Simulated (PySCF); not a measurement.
Geometry (Å), atoms numbered from 1 in this order:
```xyz
14

F     1.2046   -0.9354    1.5210
C     1.3617   -0.7910    0.1967
F     1.5074   -2.0224   -0.3139
F     2.5292   -0.1580    0.0091
C     0.2109   -0.0505   -0.4236
Ge   -1.5047   -1.0152   -0.2369
Ge    0.0694    1.8129    0.2238
H     0.4191    0.0086   -1.5042
H    -1.9218   -1.0614    1.2406
H    -2.5491   -0.2253   -1.0435
H    -1.3752   -2.4378   -0.8008
H    -0.2755    1.8209    1.7206
H     1.3854    2.5646   -0.0246
H    -1.0687    2.4752   -0.5712
```

Geometry: PBE0-D3(BJ)/def2-SVP; GIAO shifts from PySCF, gas phase, non-relativistic, averaged over equivalent atoms.

At PBE0/pcSseg-1 (202 basis functions, 64 s wall time on 1 thread of an Arm Neoverse N1, shared host):
| atoms | δ (ppm) |
| --- | --- |
| F1/F3/F4 | -67.5 |
| C2 | 134.1 |
| C5 | 15.0 |
| Ge6/Ge7 | -217.0 |
| H9/H10/H11/H12/H13/H14 | 4.10 |
| H8 | 1.29 |

Shifts are taken against calculated references (same method and geometry level): 19F (177.25 ppm) vs CFCl3; 13C (184.41 ppm) and 1H (31.27 ppm) against TMS; GeMe4 for 73Ge (1330.28 ppm).

Estimate the result of repeating the calculation with wB97X-D/pcSseg-1.

## Answers


| atoms | δ at wB97X-D/pcSseg-1 | change |
| --- | --- | --- |
| F1/F3/F4 | -61.1 | +6.4 |
| C2 | 134.2 | +0.1 |
| C5 | 14.5 | -0.5 |
| Ge6/Ge7 | -216.0 | +1.0 |
| H9/H10/H11/H12/H13/H14 | 4.07 | -0.03 |
| H8 | 1.17 | -0.12 |

Scale: 19F (σref 187.16) vs CFCl3; TMS for 13C (σref 184.54), 1H (σref 31.38); GeMe4 for 73Ge (σref 1329.87) (reference shieldings calculated alike).

The largest change is at F1/F3/F4 (fluorine of a CF3 group). Cost: 202 basis functions, 83 s wall time on 1 thread of an Arm Neoverse N1, shared host.

Relativistic effects, spin–orbit coupling among them, are left out; they matter for Ge and for the light atoms bonded to it. Unscaled 19F shifts against computed CFCl3 carry errors that often reach 10 to 50 ppm.
